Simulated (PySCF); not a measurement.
One of the candidates below gave these computed data.

All candidates are C3H10BN.

| technique | computed result |
| --- | --- |
| Couplings | largest of the computed one-bond spin–spin couplings (means over like bonds): 11B–1H +133.4, 13C–1H +132.0 (×6), 13C–1H +122.4, 15N–1H -85.3 (×2), 13C–11B +58.1, 13C–13C +33.0 (×2), 15N–11B -28.5 Hz [B3LYP/pcJ-1, spin–dipole term left out for some pairs] |
| 13C NMR | chemical shifts (computed TMS as zero) by class: 23.2 (1 C), 20.2 (2 C) ppm [GIAO PBE0/pcSseg-1] |
| UV, first state | lowest singlet excitation: 7.02 eV (177 nm, f = 0.000) [TDDFT CAM-B3LYP/def2-SVPD] |
| Rotational structure | rotational constants A, B, C: 7.435, 3.185, 2.532 GHz [PBE0-D3(BJ)/def2-SVP] |
| NMR, other nuclei | isotropic shieldings of nuclei other than C and H, by class: 57 (1 B), 155 (1 N) ppm [GIAO PBE0/pcSseg-1] |
| XPS | B1s 195.2, C1s 289.8, C1s 290.2 (×2), N1s 405.2 eV [ΔSCF SCAN, pcX-2 on the ionised atom, pcseg-1 elsewhere, spin-free X2C] |
| Dipole | 1.71 D [CAM-B3LYP/def2-SVPD] |

The electronic properties come from PySCF, for the isolated species, density fitting. Levels stand in brackets. Geometry: PBE0-D3(BJ)/def2-SVP, one conformer, isolated molecule. Each NMR value is the plain mean over a class of atoms that symmetry, rotation or inversion makes alike.

Question: Which candidate is it?
A. `C=C[BH2-][NH2+]C`
B. `BNC(C)C`
C. `CC(C)BN`

Answer: C. It is `CC(C)BN`. Numbering: `[CH3:1][CH:2]([CH3:3])[BH:4][NH2:5]`. 3 carbons fall into 2 classes; from least to most shielded: sp3 carbon bound to boron [C2] (23.2 ppm), methyl carbon [C1/C3] (20.2 ppm, 2 C). The other shieldings belong to: 57 ppm, three-coordinate boron [B4]; 155 ppm, boron-bound nitrogen [N5]. The couplings run between: +133.4 Hz, three-coordinate boron [B4] and its hydrogen; +132.0 Hz, methyl carbon [C1] and its hydrogen (with 5 like pairs); +122.4 Hz, sp3 carbon bound to boron [C2] and its hydrogen; -85.3 Hz, boron-bound nitrogen [N5] and its hydrogen (with 1 like pair); +58.1 Hz, sp3 carbon bound to boron [C2] and three-coordinate boron [B4]; +33.0 Hz, methyl carbon [C1] and sp3 carbon bound to boron [C2] (with 1 like pair); -28.5 Hz, boron-bound nitrogen [N5] and three-coordinate boron [B4]. The core levels belong to: B1s 195.2 eV, three-coordinate boron [B4]; C1s 289.8 eV, sp3 carbon bound to boron [C2]; C1s 290.2 eV, methyl carbon [C1/C3]; N1s 405.2 eV, boron-bound nitrogen [N5]. One atom of each topological class was ionised and stands for its class. By its constants the optimised geometry is an asymmetric top.

The others, at the same levels:
- `C=C[BH2-][NH2+]C` fails: it has 3 carbon classes against 2; its computed 13C shifts are 166.0 (1 C), 112.5 (1 C), 33.1 (1 C) ppm, lowest singlet excitation is 5.80 eV (214 nm, f = 0.006) (against 7.02 eV) and rotational constant A is 12.472 GHz (against 7.435 GHz).
- `BNC(C)C` fails: its computed 13C shifts are 54.3 (1 C), 27.9 (2 C) ppm, lowest singlet excitation is 7.23 eV (171 nm, f = 0.000) (against 7.02 eV) and smallest rotational constant is 2.782 GHz (against 2.532 GHz).

Each candidate is one conformer, not necessarily the lowest. Dipoles, sizes and rotational constants follow the conformer. The torsions of the flexible species, by atom-mapped SMILES:
- `[CH3:1][CH:2]([CH3:3])[BH:4][NH2:5]`: C1–C2–B4–N5 -122°, H–N5–B4–C2 -179°, H–N5–B4–C2 0°
- `[CH2:1]=[CH:2][BH2-:3][NH2+:4][CH3:5]`: C1–C2–B3–N4 0°, C2–B3–N4–C5 179°
- `[BH2:1][NH:2][CH:3]([CH3:4])[CH3:5]`: B1–N2–C3–C4 117°

Cost: 11 timed runs behind this (inputs of 15 atoms) needed 8.8 s to 2.2 min of wall time each (median 33 s), on one thread of Arm Neoverse V1 or Arm Neoverse V2. For example: PBE0/pcSseg-1 NMR shielding (3 runs), 8.8 to 16 s each; PBE0-D3(BJ)/def2-SVP geometry optimisation (3 runs), 30 to 48 s each; B3LYP/pcJ-1 indirect spin-spin coupling, 37 s; TDDFT CAM-B3LYP/def2-SVPD (3 runs), 33 s to 2.2 min each. The times give a sense of scale, and aren't a controlled comparison. The hosts were shared, so the times are rough.
